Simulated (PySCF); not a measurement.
C2H (SMILES [C]#C), doublet (typed; the unrestricted solution is spin-contaminated), at a GFN2-xTB geometry; PySCF with HF/pcseg-1.

Starting point, a job that works:

Here is a job for PySCF.
```python
from pyscf import gto, scf

mol = gto.M(
    atom='''
C    -0.000000   -0.000000   -0.468661
C     0.000000    0.000000    0.723271
H    -0.000000   -0.000000   -1.527659
''',
    basis='pcseg-1',
    charge=0,
    spin=1,
    verbose=5,
)

mf = scf.UHF(mol)
mf.kernel()
mf.analyze()
```

It converges to -76.12885 Eh.

Edit:
```diff
     atom='''
-C    -0.000000   -0.000000   -0.468661
-C     0.000000    0.000000    0.723271
-H    -0.000000   -0.000000   -1.527659
+Cc    -0.00000000   -0.00000000   -0.46866096
+C     0.00000000    0.00000000    0.72327087
+H    -0.00000000   -0.00000000   -1.52765945
 ''',
```

Question: Predict the outcome of the edited job.

Answer: The element symbol of atom 1 was typed as Cc. The program stops before any SCF cycle: `RuntimeError: Unsupported atom symbol CC`.

Edit:
```diff
 ''',
-    basis='pcseg-1',
+    basis='pccseg-1',
     charge=0,
```

Question: What happens when this is run?

Answer: The basis name is misspelt as pccseg-1. The program stops before any SCF cycle: `pyscf.lib.exceptions.BasisNotFoundError: pccseg-1`.

Edit:
```diff
     atom='''
-C    -0.000000   -0.000000   -0.468661
-C     0.000000    0.000000    0.723271
-H    -0.000000   -0.000000   -1.527659
+C    -0.00000000   -0.00000000   -0.46866096
+C     0.00000000    0.00000000    0.72327087
 ''',
```

Question: What does the program do after this edit?

Answer: The line of atom 3 (H) was lost. The program stops before any SCF cycle: `RuntimeError: Electron number 12 and spin 1 are not consistent`.

Edit:
```diff
     basis='pcseg-1',
-    charge=0,
+    charge=1,
     spin=1,
```

Question: Predict the outcome of the edited job.

Answer: The charge was typed as 1. The program stops before any SCF cycle: `RuntimeError: Electron number 12 and spin 1 are not consistent`.
